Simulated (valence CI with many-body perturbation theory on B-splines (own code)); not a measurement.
## At⁷⁹⁺: E2, E3, M1, M2 decay

Level of theory: configuration interaction combined with many-body perturbation theory (CI+MBPT): four valence electrons over a frozen Dirac-Fock core [He], radial functions for each j: 11 s, 11 p, 10 d, 8 f, 5 g, 2 h, with the one-electron correlation potential Σ1 (screened to all orders), the two-electron term Σ2, the three-electron term Σ3, Breit, model QED; selected single and double excitations, second order for the rest, scaled by the run's own slope (own B-spline code, finite nucleus).

The last digits are not significant, and no measured levels were compared; by estimate large intervals hold to a few tenths of a per cent, small ones and those within an open d or f shell to about a per cent. Among the levels kept, up to 1100 cm⁻¹ of a level comes from second order outside the variational space, and about a tenth of that is noise between levels of different J, which matters for small intervals.

Lines 1 to 50 of 86 in falling wavelength, among levels below 21090 eV, chosen from the decays that carry over 1 % of a level's rate. Wavelengths and rates use the calculated energies. Electric multipoles are in the length gauge, E1 and E2 with the static RPA response of the core. S is in atomic units (e²a₀⁴ for E2 and M2, e²a₀⁶ for E3), for M1 in squared Bohr magnetons. Weak lines are less certain than strong ones. Lines between different terms over intervals too small for the method are left out, as are lines whose strength nearly cancels. The highest levels of a list are the least certain.

Levels are named by their leading jj configuration (3d3/2^4 stands for four electrons in 3d with j = 3/2), which in mixed levels can hold well under half, so a name can repeat and another be missing. Letters in brackets count levels of one name in rising energy.

```csv
λ vac (Å),Upper,Lower,Type,A (s⁻¹),S (a.u.)
4.626,(2s 2p1/2 2p3/2^2) J=2 [a],(2s 2p1/2^2 2p3/2) J=2,M1,1.33e+11,2.44e+00
4.570,(2s^2 2p1/2 2p3/2) J=1,(2s^2 2p1/2^2) J=0,M1,1.18e+11,1.25e+00
4.540,(2s^2 2p1/2 2p3/2) J=2,(2s^2 2p1/2^2) J=0,E2,1.15e+09,9.92e-06
4.509,(2s^2 2p3/2^2) J=2,(2s^2 2p1/2 2p3/2) J=2,M1,9.15e+10,1.55e+00
4.480,(2s^2 2p3/2^2) J=2,(2s^2 2p1/2 2p3/2) J=1,M1,9.08e+10,1.51e+00
4.358,(2s^2 2p3/2^2) J=0,(2s^2 2p1/2 2p3/2) J=1,M1,1.94e+11,5.96e-01
1.050,(2s 2p1/2^2 3p1/2) J=0,(2s 2p1/2^2 2p3/2) J=1,M1,2.51e+11,1.08e-02
1.043,(2s^2 2p3/2 3p1/2) J=2,(2s^2 2p3/2^2) J=0,E2,1.30e+12,7.14e-06
1.041,(2s^2 2p1/2 3p1/2) J=1,(2s^2 2p1/2 2p3/2) J=2,E2,3.38e+12,1.11e-05
1.041,(2s^2 2p1/2 3p1/2) J=1,(2s^2 2p1/2 2p3/2) J=2,M1,2.14e+11,2.68e-02
1.041,(2s 2p1/2^2 3p1/2) J=0,(2s 2p1/2^2 2p3/2) J=2,E2,6.72e+12,7.33e-06
1.039,(2s^2 2p1/2 3p1/2) J=1,(2s^2 2p1/2 2p3/2) J=1,E2,3.38e+12,1.10e-05
1.036,(2s^2 2p3/2 3p1/2) J=1,(2s^2 2p3/2^2) J=2,E2,3.41e+12,1.09e-05
1.036,(2s^2 2p3/2 3p1/2) J=1,(2s^2 2p3/2^2) J=2,M1,2.12e+11,2.63e-02
1.036,(2s^2 2p3/2 3p1/2) J=2,(2s^2 2p3/2^2) J=2,E2,4.72e+12,2.52e-05
1.036,(2s^2 2p1/2 3p1/2) J=0,(2s^2 2p1/2 2p3/2) J=2,E2,6.70e+12,7.12e-06
1.034,(2s^2 2p1/2 3p1/2) J=0,(2s^2 2p1/2 2p3/2) J=1,M1,2.47e+11,1.01e-02
1.031,(2s 2p3/2^2 3p1/2) J=0,(2s 2p3/2^3) J=2,E2,3.55e+12,3.69e-06
0.9858,(2s^2 2p3/2 3d5/2) J=4,(2s 2p1/2 2p3/2^2) J=2 [b],E2,1.33e+11,9.92e-07
0.9839,(2s 2p1/2 2p3/2 3p3/2) J=4,(2s 2p1/2 2p3/2^2) J=2 [b],E2,1.46e+11,1.08e-06
0.9767,(2s^2 2p3/2 3d5/2) J=4,(2s 2p1/2 2p3/2^2) J=3,E2,1.03e+12,7.35e-06
0.9754,(2s 2p1/2 2p3/2 3p3/2) J=0 [b],(2s 2p1/2 2p3/2^2) J=2 [b],E2,3.87e+12,3.05e-06
0.9753,(2s 2p1/2 2p3/2 3p3/2) J=3 [a],(2s 2p1/2 2p3/2^2) J=2 [a],E2,2.19e+12,1.21e-05
0.9753,(2s^2 2p3/2 3p3/2) J=2,(2s^2 2p3/2^2) J=0,E2,1.38e+12,5.46e-06
0.9749,(2s 2p1/2 2p3/2 3p3/2) J=4,(2s 2p1/2 2p3/2^2) J=3,E2,1.19e+12,8.40e-06
0.9743,(2s 2p1/2 2p3/2 3p3/2) J=1 [d],(2s 2p1/2 2p3/2^2) J=2 [b],E2,2.19e+12,5.14e-06
0.9738,(2s 2p1/2 2p3/2 3p3/2) J=1 [d],(2s 2p1/2 2p3/2^2) J=1 [a],E2,1.96e+12,4.60e-06
0.9737,(2s 2p1/2^2 3p3/2) J=2,(2s 2p1/2^2 2p3/2) J=2,E2,2.29e+12,8.93e-06
0.9732,(2s^2 2p1/2 3p3/2) J=2,(2s^2 2p1/2 2p3/2) J=2,E2,2.38e+12,9.29e-06
0.9731,(2s^2 2p3/2 3d5/2) J=4,(2s 2p1/2 2p3/2^2) J=2 [a],E2,6.61e+10,4.63e-07
0.9731,(2s^2 2p1/2 3p3/2) J=1,(2s^2 2p1/2 2p3/2) J=2,E2,1.72e+12,4.01e-06
0.9723,(2s^2 2p3/2 3p3/2) J=3,(2s^2 2p3/2^2) J=2,E2,2.72e+12,1.48e-05
0.9722,(2s^2 2p3/2 3p3/2) J=1,(2s^2 2p3/2^2) J=2,E2,2.73e+12,6.36e-06
0.9719,(2s^2 2p1/2 3p3/2) J=2,(2s^2 2p1/2 2p3/2) J=1,E2,1.04e+12,4.01e-06
0.9718,(2s^2 2p1/2 3p3/2) J=1,(2s^2 2p1/2 2p3/2) J=1,E2,1.72e+12,4.00e-06
0.9669,(2s^2 2p3/2 3p3/2) J=0,(2s^2 2p3/2^2) J=2,E2,6.97e+12,5.26e-06
0.9630,(2s 2p1/2 2p3/2 3p3/2) J=0 [b],(2s 2p1/2 2p3/2^2) J=2 [a],E2,9.42e+11,6.97e-07
0.9539,(2s 2p1/2 2p3/2 3d5/2) J=5,(2s 2p1/2 2p3/2^2) J=3,M2,2.49e+11,1.94e-06
0.9539,(2s 2p1/2 2p3/2 3d5/2) J=5,(2s 2p1/2 2p3/2^2) J=3,E3,1.44e+10,3.62e-07
0.9510,(2s^2 2p3/2 3d5/2) J=4,(2s^2 2p3/2^2) J=2,M2,1.31e+11,8.22e-07
0.9493,(2s 2p1/2 2p3/2 3p3/2) J=4,(2s^2 2p3/2^2) J=2,M2,1.18e+11,7.28e-07
0.8055,(2s 2p1/2 2p3/2 3p3/2) J=3 [a],(2s 2p1/2^2 2p3/2) J=2,E2,9.94e+11,2.11e-06
0.8040,(2s^2 2p3/2 3d5/2) J=4,(2s 2p1/2^2 2p3/2) J=2,E2,8.66e+11,2.34e-06
0.8028,(2s 2p1/2 2p3/2 3p3/2) J=4,(2s 2p1/2^2 2p3/2) J=2,E2,2.93e+12,7.85e-06
0.8019,(2s 2p1/2 2p3/2 3p3/2) J=1 [d],(2s 2p1/2^2 2p3/2) J=1,E2,2.20e+12,1.95e-06
0.8014,(2s^2 2p1/2 3p3/2) J=2,(2s^2 2p1/2^2) J=0,E2,3.47e+12,5.12e-06
0.8014,(2s^2 2p1/2 3p3/2) J=1,(2s^2 2p1/2^2) J=0,M1,1.46e+11,8.38e-03
0.7998,(2s^2 2p3/2 3p3/2) J=3,(2s^2 2p1/2 2p3/2) J=2,E2,1.77e+12,3.62e-06
0.7998,(2s^2 2p3/2 3p3/2) J=1,(2s^2 2p1/2 2p3/2) J=2,E2,3.80e+12,3.33e-06
0.7989,(2s^2 2p3/2 3p3/2) J=3,(2s^2 2p1/2 2p3/2) J=1,E2,2.61e+12,5.31e-06
```

Time and hardware: the calculation behind this took 1.8 min on one thread of Arm Neoverse V1. The host was shared with other jobs.
